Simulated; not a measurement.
The numbers below are computed, except where a source is named.
Species: Sg0.2+. Configuration: [Hg] 5f14 6p(up 3, down 2.8) 6d4 7s2 (fractional occupations, a model configuration). Code: a radial shooting solver on a logarithmic mesh with Libxc functionals. Model: scalar-relativistic Kohn-Sham, r2SCAN, spin-polarised, spherical densities, finite nucleus; open shells are filled with parallel spins first (spin-orbit coupling, left out, can overturn this in heavy ions); meta-GGA in the generalised Kohn-Sham scheme; Fermi nuclear charge, rms radius 5.97 fm (estimated from 0.836 A^(1/3) + 0.57 fm).

Normalised radial functions P(r) = r R(r), r in bohr:

r,7s up,6d down
0.001226,0.0445,0.0000
0.001438,0.0478,0.0000
0.001675,0.0507,0.0001
0.001965,0.0536,0.0001
0.002306,0.0562,0.0001
0.002706,0.0582,0.0002
0.003176,0.0594,0.0003
0.003697,0.0595,0.0005
0.004339,0.0583,0.0007
0.005091,0.0553,0.0011
0.005975,0.0501,0.0016
0.006956,0.0429,0.0023
0.008162,0.0326,0.0035
0.009579,0.0193,0.0051
0.01124,0.0031,0.0076
0.01319,-0.0154,0.0111
0.01536,-0.0343,0.0157
0.01802,-0.0540,0.0224
0.02115,-0.0712,0.0316
0.02482,-0.0827,0.0436
0.02912,-0.0852,0.0590
0.0339,-0.0764,0.0767
0.03979,-0.0533,0.0979
0.04669,-0.0168,0.1202
0.05479,0.0292,0.1403
0.0643,0.0756,0.1536
0.07485,0.1087,0.1543
0.08784,0.1185,0.1361
0.1031,0.0926,0.0938
0.121,0.0305,0.0272
0.142,-0.0533,-0.0562
0.1653,-0.1264,-0.1360
0.1939,-0.1627,-0.1973
0.2276,-0.1315,-0.2103
0.2671,-0.0328,-0.1584
0.3134,0.0988,-0.0444
0.3649,0.1995,0.0970
0.4282,0.2236,0.2365
0.5025,0.1383,0.3155
0.5897,-0.0312,0.2974
0.692,-0.2151,0.1761
0.8056,-0.3294,-0.0101
0.9453,-0.3331,-0.2364
1.109,-0.2075,-0.4455
1.302,0.0129,-0.6000
1.516,0.2547,-0.6798
1.779,0.4822,-0.6966
2.087,0.6346,-0.6600
2.449,0.6899,-0.5879
2.874,0.6523,-0.4964
3.346,0.5527,-0.4058
3.927,0.4140,-0.3122
4.608,0.2748,-0.2242
5.407,0.1597,-0.1481
6.346,0.0806,-0.0883
7.387,0.0364,-0.0483
8.669,0.0133,-0.0226
10.17,0.0040,-0.0094

7s up: eigenvalue -9.324 eV, 6 radial nodes at r = 0.0116, 0.0496, 0.129, 0.278, 0.574, 1.29 bohr, <r> = 2.86 bohr, 90 % of the charge inside 4.16 bohr. 6d down (empty): eigenvalue -3.391 eV, 3 radial nodes at r = 0.128, 0.329, 0.800 bohr, <r> = 2.40 bohr, 90 % of the charge inside 3.88 bohr.

The run behind this took 0.37 s (wall time) on one thread (processor not recorded).
